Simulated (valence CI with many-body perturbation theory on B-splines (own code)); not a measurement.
E1 transitions of Md⁶⁸⁺

Level of theory: relativistic CI+MBPT: five valence electrons over a frozen Dirac-Fock core [Ar] 3d10, a basis of 9 s, 9 p, 8 d, 6 f, 3 g, 1 h functions for each j, with the one-electron correlation potential Σ1, the two-electron term Σ2, the three-electron term Σ3, Breit, model QED; selected CI, second order for the rest (own B-spline code, finite nucleus).

The last digits are not significant, and no measured levels were compared; by estimate large intervals hold to a few tenths of a per cent, small ones and those within an open d or f shell to about a per cent. Among the levels kept, up to 540 cm⁻¹ of a level comes from second order outside the variational space, and about a tenth of that is noise between levels of different J, which matters for small intervals.

Lines 151 to 200 of 227 in falling wavelength, among levels below 9464.1 × 10³ cm⁻¹, chosen from the strongest by gf and those to the six lowest levels. Wavelengths and rates use the calculated energies. Electric multipoles are in the length gauge, E1 and E2 with the static RPA response of the core. Weak lines are less certain than strong ones. Lines between different terms over intervals too small for the method are left out, as are lines whose strength nearly cancels. Where a level lies close to another of its J and parity, the split of strength between their lines is uncertain. The highest levels of a list are the least certain.

Levels are named by their leading jj configuration (3d3/2^4 stands for four electrons in 3d with j = 3/2), which in mixed levels can hold well under half, so a name can repeat and another be missing. Letters in brackets count levels of one name in rising energy.

| λ vac (nm) | Upper | Lower | A (s⁻¹) | S (a.u.) |
| --- | --- | --- | --- | --- |
| 3.160 | (4s^2 4p1/2 4p3/2 4f5/2) J=7/2 [b] | (4s^2 4p1/2 4p3/2 4d3/2) J=5/2 [a] | 3.89e+11 | 4.85e-02 |
| 3.158 | (4s^2 4p1/2 4p3/2 4f5/2) J=3/2 [a] | (4s^2 4p1/2 4p3/2 4d3/2) J=1/2 [a] | 8.57e+11 | 5.33e-02 |
| 3.158 | (4s^2 4p1/2 4p3/2 4f5/2) J=3/2 [a] | (4s^2 4p1/2 4p3/2 4d3/2) J=3/2 [a] | 1.09e+11 | 6.78e-03 |
| 3.153 | (4s^2 4p1/2 4p3/2 4f5/2) J=5/2 [b] | (4s^2 4p1/2 4p3/2 4d3/2) J=3/2 [a] | 2.00e+11 | 1.85e-02 |
| 3.141 | (4s^2 4p1/2 4p3/2 4f5/2) J=5/2 [b] | (4s^2 4p1/2 4p3/2 4d3/2) J=5/2 [a] | 1.36e+11 | 1.25e-02 |
| 3.135 | (4s 4p1/2^2 4p3/2 4d5/2) J=3/2 [b] | (4s 4p1/2^2 4p3/2^2) J=5/2 | 5.60e+10 | 3.40e-03 |
| 3.115 | (4s^2 4p1/2 4p3/2 4f5/2) J=9/2 | (4s^2 4p1/2 4p3/2 4d3/2) J=7/2 | 2.04e+12 | 3.04e-01 |
| 3.106 | (4s^2 4p1/2 4p3/2 4f5/2) J=5/2 [c] | (4s^2 4p1/2 4p3/2 4d3/2) J=7/2 | 2.68e+10 | 2.38e-03 |
| 3.105 | (4s 4p1/2^2 4p3/2 4d5/2) J=5/2 [b] | (4s 4p1/2^2 4p3/2^2) J=5/2 | 8.47e+10 | 7.51e-03 |
| 3.078 | (4s^2 4p1/2 4d3/2 4d5/2) J=3/2 [b] | (4s^2 4p1/2 4p3/2 4d3/2) J=3/2 [a] | 5.83e+10 | 3.35e-03 |
| 3.040 | (4s^2 4p1/2 4p3/2 4f5/2) J=5/2 [c] | (4s^2 4p1/2 4p3/2 4d3/2) J=5/2 [a] | 1.06e+11 | 8.85e-03 |
| 3.035 | (4s^2 4p1/2 4p3/2 4f5/2) J=3/2 [b] | (4s^2 4p1/2 4p3/2 4d3/2) J=3/2 [a] | 1.18e+11 | 6.52e-03 |
| 2.817 | (4s^2 4p1/2 4p3/2 4f5/2) J=5/2 [a] | (4s 4p1/2^2 4p3/2^2) J=3/2 | 5.26e+10 | 3.49e-03 |
| 2.715 | (4s^2 4p1/2 4p3/2 4f5/2) J=5/2 [c] | (4s 4p1/2^2 4p3/2^2) J=3/2 | 5.43e+10 | 3.22e-03 |
| 2.169 | (4s 4p1/2^2 4p3/2 4d3/2) J=5/2 [a] | (4s^2 4p1/2^2 4d5/2) J=5/2 | 8.90e+08 | 2.69e-05 |
| 2.166 | (4s 4p1/2^2 4p3/2 4d3/2) J=3/2 [a] | (4s^2 4p1/2^2 4d5/2) J=5/2 | 8.88e+07 | 1.78e-06 |
| 2.137 | (4s 4p1/2^2 4p3/2 4d3/2) J=7/2 | (4s^2 4p1/2^2 4d5/2) J=5/2 | 6.70e+10 | 2.58e-03 |
| 2.085 | (4s 4p1/2^2 4p3/2 4d3/2) J=3/2 [b] | (4s^2 4p1/2^2 4d5/2) J=5/2 | 9.29e+09 | 1.66e-04 |
| 2.059 | (4s 4p1/2^2 4p3/2 4d3/2) J=5/2 [b] | (4s^2 4p1/2^2 4d5/2) J=5/2 | 6.92e+09 | 1.79e-04 |
| 1.891 | (4s^2 4p1/2 4d3/2^2) J=5/2 | (4s^2 4p1/2^2 4d5/2) J=5/2 | 5.57e+07 | 1.12e-06 |
| 1.845 | (4s^2 4p3/2^3) J=3/2 | (4s^2 4p1/2^2 4d5/2) J=5/2 | 1.40e+09 | 1.73e-05 |
| 1.810 | (4s 4p1/2^2 4p3/2 4d3/2) J=5/2 [a] | (4s^2 4p1/2^2 4d3/2) J=3/2 | 3.56e+10 | 6.25e-04 |
| 1.807 | (4s 4p1/2^2 4p3/2 4d5/2) J=5/2 [a] | (4s^2 4p1/2^2 4d5/2) J=5/2 | 1.13e+12 | 1.97e-02 |
| 1.807 | (4s 4p1/2^2 4p3/2 4d3/2) J=3/2 [a] | (4s^2 4p1/2^2 4d3/2) J=3/2 | 2.68e+11 | 3.12e-03 |
| 1.806 | (4s 4p1/2^2 4p3/2 4d3/2) J=1/2 [a] | (4s^2 4p1/2^2 4d3/2) J=3/2 | 9.22e+09 | 5.36e-05 |
| 1.801 | (4s 4p1/2^2 4p3/2^2) J=5/2 | (4s^2 4p1/2^2 4p3/2) J=3/2 | 1.68e+12 | 2.91e-02 |
| 1.795 | (4s^2 4p1/2 4d3/2^2) J=3/2 | (4s^2 4p1/2^2 4d5/2) J=5/2 | 1.41e+11 | 1.61e-03 |
| 1.788 | (4s 4p1/2^2 4p3/2 4d5/2) J=7/2 [a] | (4s^2 4p1/2^2 4d5/2) J=5/2 | 3.45e+11 | 7.79e-03 |
| 1.780 | (4s 4p1/2^2 4p3/2 4d5/2) J=3/2 [a] | (4s^2 4p1/2^2 4d5/2) J=5/2 | 6.09e+11 | 6.78e-03 |
| 1.762 | (4s 4p1/2^2 4p3/2 4d5/2) J=7/2 [b] | (4s^2 4p1/2^2 4d5/2) J=5/2 | 5.31e+12 | 1.15e-01 |
| 1.751 | (4s 4p1/2^2 4p3/2 4d3/2) J=3/2 [b] | (4s^2 4p1/2^2 4d3/2) J=3/2 | 4.15e+12 | 4.40e-02 |
| 1.741 | (4s 4p1/2^2 4p3/2^2) J=1/2 | (4s^2 4p1/2^2 4p3/2) J=3/2 | 4.19e+12 | 2.18e-02 |
| 1.736 | (4s 4p1/2^2 4p3/2^2) J=3/2 | (4s^2 4p1/2^2 4p3/2) J=3/2 | 7.76e+12 | 8.02e-02 |
| 1.733 | (4s 4p1/2^2 4p3/2 4d5/2) J=3/2 [b] | (4s^2 4p1/2^2 4d5/2) J=5/2 | 4.95e+12 | 5.08e-02 |
| 1.732 | (4s 4p1/2^2 4p3/2 4d3/2) J=5/2 [b] | (4s^2 4p1/2^2 4d3/2) J=3/2 | 8.57e+12 | 1.32e-01 |
| 1.730 | (4s 4p1/2^2 4p3/2 4d3/2) J=1/2 [b] | (4s^2 4p1/2^2 4d3/2) J=3/2 | 6.88e+12 | 3.52e-02 |
| 1.724 | (4s 4p1/2^2 4p3/2 4d5/2) J=5/2 [b] | (4s^2 4p1/2^2 4d5/2) J=5/2 | 4.31e+12 | 6.54e-02 |
| 1.631 | (4s^2 4p1/2 4d3/2 4d5/2) J=7/2 | (4s^2 4p1/2^2 4d5/2) J=5/2 | 1.13e+08 | 1.94e-06 |
| 1.626 | (4s^2 4p1/2 4d3/2 4d5/2) J=5/2 | (4s^2 4p1/2^2 4d5/2) J=5/2 | 3.81e+11 | 4.85e-03 |
| 1.625 | (4s^2 4p1/2 4p3/2 4d3/2) J=5/2 [a] | (4s^2 4p1/2^2 4p3/2) J=3/2 | 8.30e+09 | 1.05e-04 |
| 1.622 | (4s^2 4p1/2 4p3/2 4d3/2) J=3/2 [a] | (4s^2 4p1/2^2 4p3/2) J=3/2 | 7.38e+11 | 6.21e-03 |
| 1.622 | (4s^2 4p1/2 4p3/2 4d3/2) J=1/2 [a] | (4s^2 4p1/2^2 4p3/2) J=3/2 | 2.68e+09 | 1.13e-05 |
| 1.616 | (4s^2 4p1/2 4d3/2 4d5/2) J=3/2 [a] | (4s^2 4p1/2^2 4d5/2) J=5/2 | 1.51e+11 | 1.26e-03 |
| 1.612 | (4s^2 4p1/2 4d3/2^2) J=5/2 | (4s^2 4p1/2^2 4d3/2) J=3/2 | 6.22e+12 | 7.72e-02 |
| 1.578 | (4s^2 4p3/2^3) J=3/2 | (4s^2 4p1/2^2 4d3/2) J=3/2 | 4.95e+09 | 3.84e-05 |
| 1.578 | (4s^2 4p1/2 4p3/2 4f5/2) J=7/2 [a] | (4s^2 4p1/2^2 4d5/2) J=5/2 | 4.75e+12 | 7.37e-02 |
| 1.578 | (4s^2 4p1/2 4p3/2 4f5/2) J=5/2 [a] | (4s^2 4p1/2^2 4d5/2) J=5/2 | 1.01e+12 | 1.17e-02 |
| 1.576 | (4s^2 4p1/2 4p3/2 4f5/2) J=7/2 [b] | (4s^2 4p1/2^2 4d5/2) J=5/2 | 6.63e+12 | 1.02e-01 |
| 1.572 | (4s^2 4p1/2 4p3/2 4f5/2) J=3/2 [a] | (4s^2 4p1/2^2 4d5/2) J=5/2 | 2.61e+11 | 2.00e-03 |
| 1.571 | (4s^2 4p1/2 4p3/2 4f5/2) J=5/2 [b] | (4s^2 4p1/2^2 4d5/2) J=5/2 | 9.80e+12 | 1.12e-01 |

Run time: the calculation behind this needed 3.8 min of wall time on one thread of Intel Xeon Platinum 8488C (Sapphire Rapids). The host was shared with other jobs, which can slow a run.
